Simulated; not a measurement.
Neutral argon, configuration [Ne] 3p6 4s2 (not the ground configuration).

Calculated with a radial shooting solver on a logarithmic mesh with Libxc functionals: scalar-relativistic Kohn-Sham, PBE, spin-polarised, spherical densities, point nucleus.

Energy parts (Ry):
| part | energy |
|---|---|
| total | -1054.17653 |
| kinetic | 1059.72786 |
| electron-nucleus | -2497.85621 |
| Hartree | 444.20345 |
| exchange-correlation | -60.25164 |

Orbitals (lengths in bohr, moments of r in powers of bohr; r(90%) holds 90 % of the orbital's charge):
orbital  occ.  eigenvalue (Ry)  r(90%)   <1/r>
1s          2        -230.7189   0.153   17.70
2s          2        -23.15610   0.646   3.555
2p          6        -18.22670   0.623   3.456
3s          0         -2.77835    1.99   1.047
3p          6         -1.66648    2.27  0.9251
3d          0         -0.19127    4.36  0.5650
4s          2         -0.25842    6.44  0.2993

The highest occupied level is 4s at -3.516 eV. The configuration is held as typed, so some empty levels lie below it. The density falls to 0.001 e/bohr^3 at r = 5.27 bohr. Summed over all electrons, <r^2> = 59.65 bohr^2, which gives a Langevin (diamagnetic) susceptibility term of -47.2 x 10^-6 cm^3/mol.

Timing: the calculation behind this needed 0.19 s of wall time on one thread (processor not recorded).
